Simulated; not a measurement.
Species: Rh31+. Configuration: [Ne] 3s2 3p2 (the NIST ground configuration). All-electron calculation, Dirac Kohn-Sham, PBE, spin-unpolarised, spherical densities, finite nucleus; open shells fill j = l - 1/2 first; Fermi nuclear charge, rms radius 4.4945 fm. Program: a radial shooting solver on a logarithmic mesh with Libxc functionals.

Normalised radial functions P(r) = r R(r) (large component), r in bohr:

```
   r/bohr * 1s1/2, o 2p3/2 (the largest magnitude, 4.89, reaches the edge; | marks zero, & curves that meet)
 0.002666 o                 *
 0.002982 o                   *
 0.003336 o                    *
 0.003731 o                      *
  0.00414 o                        *
  0.00463 |o                         *
 0.005179 |o                            *
 0.005747 |o                              *
 0.006428 |o                                 *
  0.00719 |o                                   *
 0.007978 |o                                     *
 0.008923 | o                                       *
 0.009981 | o                                          *
  0.01107 |  o                                           *
  0.01239 |  o                                             *
  0.01385 |   o                                              *
  0.01537 |    o                                               *
   0.0172 |     o                                               *
  0.01923 |      o                                               *
  0.02134 |       o                                              *
  0.02387 |        o                                             *
   0.0267 |          o                                          *
  0.02963 |           o                                       *
  0.03314 |             o                                  *
  0.03706 |               o                             *
  0.04146 |                  o                      *
    0.046 |                    o                *
  0.05145 |                      o         *
  0.05755 |                        o  *
  0.06386 |                       *  o
  0.07142 |                  *         o
  0.07989 |             *               o
  0.08864 |          *                   o
  0.09915 |       *                      o
   0.1109 |    *                         o
   0.1231 |  *                         o
   0.1376 | *                        o
    0.154 |*                       o
   0.1708 |*                    o
   0.1911 *                 o
   0.2137 *             o
   0.2371 *          o
   0.2652 *       o
   0.2967 *     o
   0.3292 *   o
   0.3682 * o
   0.4118 *o
   0.4606 *o
   0.5111 &
   0.5717 &
   0.6395 &
   0.7096 &
   0.7936 &
   0.8877 &
    0.985 &
    1.102 &
```

1s1/2: eigenvalue -24688 eV, 0 radial nodes, <r> = 0.0326 bohr, 90 % of the charge inside 0.0585 bohr. 2p3/2: eigenvalue -4551.8 eV, 0 radial nodes, <r> = 0.123 bohr, 90 % of the charge inside 0.199 bohr.

Timing: the run behind this took 0.05 s of wall time on one thread (processor not recorded).
